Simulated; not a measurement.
A geometry optimisation was started from the structure below. [BH4O3]+ (intended: SMILES OB(O)[OH2+]), torsions set: O1-B2-O4-H7 = 180 deg, O4-B2-O3-H6 = 90 deg; pre-relaxed with B3LYP (VWN5)/def2-TZVP. The geometry shown is the pre-relaxed one.

```xyz
8

O      1.0078    -0.9474    -0.3149
B      0.2149     0.0757    -0.0368
O      0.2557     1.3915     0.1037
O     -1.1793    -0.4139     0.1939
H      1.9476    -0.8252    -0.4946
H      1.0757     1.8870    -0.0078
H     -1.9098     0.1891     0.4169
H     -1.4127    -1.3570     0.1395
```
Charge +1, spin multiplicity 1.

Q: What does the optimisation end at, by frozen-core MP2/def2-TZVP, restricted?

A: After 7 energy evaluations the energy has fallen by 0.38 kJ/mol and the intended bonds are there. The end point (C2v): first-order saddle, 111i cm⁻¹. The set torsions now read 180, -180°. The lowest imaginary mode moves mainly H7, H8. The symmetry of the start probably held the run here.
A push along the imaginary mode changes the energy by only -0.02 kJ/mol: the bonds are those of the previous point (now against before: nearly the same geometry). The end point (Cs): minimum. The set torsions now read 173, -179°.

Final geometry:
```xyz
8

O      1.0043    -0.9561    -0.3055
B      0.2147     0.0720    -0.0163
O      0.2491     1.3930     0.1156
O     -1.1674    -0.4187     0.2418
H      1.9363    -0.8045    -0.5119
H      1.0764     1.8705    -0.0323
H     -1.8669     0.1746     0.5695
H     -1.3704    -1.3699     0.2926
```

Bonds are judged by distance (1.2 times the sum of covalent radii, 1.32 for bridging hydrogen, 1.5 where pieces are held stiffly; atoms across a flat four-ring of two O, N, S or halogen bridges, and doubly bridged s-block atoms, are not joined).
